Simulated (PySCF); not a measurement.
Species: C4H7BF2O3.
Cartesian coordinates in Å at the PBE0-D3(BJ)/def2-SVP level; atoms count from 1:
```
atom  x, y, z in Å
F1     2.8319   -0.9160    1.3253
C2     2.3440   -1.2380    0.1068
F3     2.8118   -2.4373   -0.2233
O4     0.9861   -1.3414    0.1589
C5     0.3007   -0.1398    0.3396
C6    -1.1605   -0.4565    0.5509
C7    -1.9699    0.8241    0.5245
O8    -1.7084    1.5789   -0.6412
B9    -0.5107    1.4746   -1.2634
O10    0.4885    0.6660   -0.7962
H11    2.6896   -0.4792   -0.6155
H12    0.7241    0.3965    1.2094
H13   -1.4774   -1.1320   -0.2604
H14   -1.2939   -0.9916    1.5022
H15   -1.7448    1.4469    1.4087
H16   -3.0470    0.6029    0.5495
H17   -0.3075    2.1186   -2.2592
```

Computed with PySCF at PBE0/pcSseg-1, non-relativistic, on one gas-phase PBE0-D3(BJ)/def2-SVP geometry that isn't relaxed in the solvent. The solvent is an IEF-PCM continuum (Bondi radii, 1.10 Å for H, scaled by 1.2). Only the electrostatic response of the medium enters.

Gas phase at PBE0/pcSseg-1: HOMO -8.93 eV, LUMO 0.43 eV, dipole 2.38 D.

Question: What does the continuum do to the energy, the frontier levels and the dipole at PBE0/pcSseg-1 in chloroform?

Answer: 
| solvent | ε | E(solvent) − E(gas) (kcal/mol) | polarisation term (kcal/mol) | distortion of the solute (kcal/mol) | HOMO (eV) | LUMO (eV) | dipole (D) |
| --- | --- | --- | --- | --- | --- | --- | --- |
| chloroform | 4.711 | -4.61 | -5.03 | 0.42 | -8.75 | 0.59 | 2.79 |

Polarisation term: ½ Σ q·V over the induced surface charges. Distortion: the rise of the solute's own energy as its density leaves the gas-phase optimum.

Question: Which radius a makes the point-dipole formula ΔE = −[(ε − 1)/(2ε + 1)]·μ²/a³ give the value in chloroform, with the gas-phase dipole?

Answer: μ = 0.938 au and |ΔE| = 0.00735 Eh give a = 1.85 Å; the farthest nucleus lies 3.74 Å from the centroid of the nuclei, so such a sphere wouldn't even hold the nuclei. The formula assumes a rigid point dipole at the centre of a sphere.

Question: Give the dipole vector in the frame of the coordinates (D, pointing from negative to positive charge), gas and chloroform.

Answer: Gas (-1.78, 0.76, 1.39), solvent (-2.00, 0.84, 1.75). Its length changes by +17 % and its direction by 3°.

Question: Which ESP-fitted charges (PBE0/pcSseg-1) respond most in chloroform (means over atoms taken as equivalent)?

Answer: 
```tsv
atoms	environment	gas (e)	solvent (e)	change
O8	boron-bound oxygen	-0.569	-0.602	-0.033
O4	ether oxygen	-0.475	-0.502	-0.027
B9	three-coordinate boron	+0.690	+0.711	+0.021
C2	CHF2 carbon	+0.568	+0.587	+0.019
O10	boron-bound oxygen	-0.615	-0.633	-0.018
H12	methine hydrogen	-0.019	-0.003	+0.016
```

Question: Which Mayer bond orders change most in chloroform?

Answer: 
```tsv
bond	length (Å)	gas	solvent	change
C7–O8	1.413	0.878	0.863	-0.015
O4–C5	1.395	0.919	0.907	-0.012
C2–F3	1.329	1.032	1.022	-0.010
O8–B9	1.354	1.183	1.191	+0.008
O10–C5	1.405	0.878	0.870	-0.008
C2–O4	1.363	1.014	1.020	+0.006
C5–C6	1.510	1.025	1.030	+0.005
C6–C7	1.515	1.045	1.050	+0.005
```

Of two timed runs behind this (PBE0/pcSseg-1 NMR shielding; inputs of 17 atoms), the shorter took 67 s of wall time and the longer 68 s, on one thread of Arm Neoverse N1. The hosts were shared, so the times are rough.
